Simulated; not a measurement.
The numbers below are computed, except where a source is named.
All-electron atom: Eu LVI in [He] 2s2 2p4 (the NIST ground configuration). Code: a radial shooting solver on a logarithmic mesh with Libxc functionals. Model: scalar-relativistic Kohn-Sham, BLYP, spin-polarised, spherical densities, finite nucleus; open shells are filled with parallel spins first (spin-orbit coupling, left out, can overturn this in heavy ions); Fermi nuclear charge, rms radius 5.1115 fm.

Unscreened Slater integrals over Kohn-Sham orbitals (hartree). They are taken over the spin-up orbitals. Empty in this configuration: 3s.

integral     value
F0(2p,2p)   11.255
F2(2p,2p)   5.3587
F0(2p,2s)   10.352
G1(2p,2s)   5.8619
F0(2p,1s)   15.264
G1(2p,1s)   2.9860
F0(2p,3s)   5.3321
G1(2p,3s)  0.56432
F0(2s,2s)   9.7883
F0(2s,1s)   13.813
G0(2s,1s)   1.4201
F0(2s,3s)   5.2176
G0(2s,3s)  0.45319
F0(1s,1s)   42.481
F0(1s,3s)   6.1563
G0(1s,3s)  0.33628
F0(3s,3s)   4.0757

Derived for the open shells (J is the average intra-shell exchange parameter used in DFT+U). 2p: J = F2/5 = 1.072 hartree.

The calculation behind this took 0.09 s on one thread (processor not recorded).
